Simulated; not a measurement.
A set of 12 reactions (group exchange), with CCSD(T)/CBS values in kJ/mol:

```tsv
reaction	ΔE
`C[N](C)[GeH3]` + `[SnH4]` → `[GeH3][SnH3]` + `CNC`	-51.6
`C=C[SiH](N)Cl` + `C=C` → `C=C[SiH](Cl)C=C` + NH₃	58.2
`CB[SiH2]C` + `NC[NH][AlH2]` → `C[SiH2]B[NH][AlH2]` + `CCN`	-135.1
`C[SiH2]C(O)(F)F` + `C=COB(O)O` → `C[SiH2]OB(O)O` + `C=CC(O)(F)F`	-172.3
`CC[O][GeH3]` + `C[B](C)[AlH2]` → `C[B]([AlH2])[GeH3]` + `CCOC`	103.0
`N#Cc1cccnc1` + `C1=CCCC1` → `N#CC1C=CCC1` + `c1ccncc1`	-3.9
`C#CC#[C][AlH2]` + `CNCN` → `NC[NH][AlH2]` + `C#CC#CC`	-83.5
`[CH3][AlH][OH]` + `[SiH3]S` → `[CH3][AlH][SiH2]S` + H₂O	137.3
`O/C=C(/Cl)[SeH]` + `FCS` → `FC(S)[SeH]` + `O/C=C\Cl`	-13.4
`B[CH](B)[AlH2]` + `C1[SiH2]N[SiH2]1` → `[AlH2][SiH]1C[SiH2]N1` + `BCB`	90.5
`F[Si]1(F)NCO1` + `FC1CC1` → `F[SiH]1NCO1` + `F[C@H]1C[C@@H]1F`	248.2
`[SiH3][SiH2][SiH2][SiH2][SiH2][SiH3]` + BH₃ → `B[SiH2][SiH2][SiH3]` + `[SiH3][SiH2][SiH3]`	27.9
```

Program: an electronic-structure code. Geometries: PBE0-D4/def2-TZVP. ΔE: electronic, gas phase. CCSD(T)/CBS is the MP2 limit (def2-TZVPP, def2-QZVPP) plus CCSD(T) − MP2 in def2-TZVPP, frozen cores. This one scheme is used for every species. Double bonds are as drawn, so ΔE can hold a change between cis and trans. DFT in def2-TZVPP. B3LYP here is the variant with VWN-RPA as its local correlation; programs differ in this. def2 core potentials past Kr. For Ge, Se, Sn outer-core shells are correlated without core-valence functions, which leaves a few kJ/mol of doubt a bond. Scalar relativity is left out up to krypton. Each species was taken in one conformer, which may not be the lowest. Close contacts that the SMILES don't draw, and that count in the energies: H···Al 2.01 Å in `B[CH](B)[AlH2]`.

(1) Give the mean, mean absolute and largest difference (level minus CCSD(T)/CBS, kJ/mol) for: PBE-D4, r2SCAN-D4, PBE0-D4, B3LYP-D4, ωB97X-V, ωB97M-V, PBE, PBE0, B3LYP, HF/def2-TZVPP, MP2/def2-TZVPP, CCSD/def2-TZVPP, CCSD(T)/def2-TZVPP, HF/def2-QZVPP. (An estimate is asked.)

The largest T1 diagnostic in the set is 0.014, for `B[SiH2][SiH2][SiH3]` (customary mark 0.02).

CCSD(T)/CBS is a level of theory with its own doubt, and the functionals carry their triple-zeta basis error, so these figures describe this set and don't rank the functionals.

Results:

(1) Computed: 
| level | mean | mean absolute | largest |
| --- | --- | --- | --- |
| PBE-D4 | -2.1 | 9.2 | 27.9 |
| r2SCAN-D4 | 1.3 | 4.5 | 10.3 |
| PBE0-D4 | -1.9 | 6.3 | 15.4 |
| B3LYP-D4 | 0.2 | 4.8 | -12.7 |
| ωB97X-V | 0.1 | 4.1 | -14.2 |
| ωB97M-V | 1.5 | 4.0 | 8.9 |
| PBE | -3.0 | 10.8 | 29.0 |
| PBE0 | -2.7 | 7.4 | 16.3 |
| B3LYP | -1.3 | 8.5 | -20.7 |
| HF/def2-TZVPP | -1.0 | 10.3 | -35.8 |
| MP2/def2-TZVPP | 3.5 | 5.5 | 11.4 |
| CCSD/def2-TZVPP | 0.2 | 3.2 | -8.2 |
| CCSD(T)/def2-TZVPP | 0.9 | 2.3 | 9.1 |
| HF/def2-QZVPP | -0.7 | 10.4 | -34.4 |

Wall-clock times of runs on species here (3 to 20 atoms): PBE-D4/def2-TZVPP single point (47 runs), 0.25 to 6.1 s each on 2 to 4 threads, plus one NVIDIA H100 GPU for 5 of the runs; CCSD(T)/def2-QZVPP single point (6 runs), 1.4 to 25 s each on 2 threads, plus one NVIDIA H100 GPU for 3 of the runs; wB97M-V/def2-TZVPP single point (47 runs), 0.55 to 26 s each on 2 to 4 threads, plus one NVIDIA H100 GPU for 5 of the runs; PBE0-D4/def2-TZVP vibrational analysis (36 runs), 0.8 s to 5.2 min each on 2 to 4 threads, plus one NVIDIA H100 GPU for 3 of the runs. They ran on various AMD EPYC, Arm Neoverse and Intel Xeon processors (where recorded). Some hosts and some GPUs were shared, and the program was a development build.
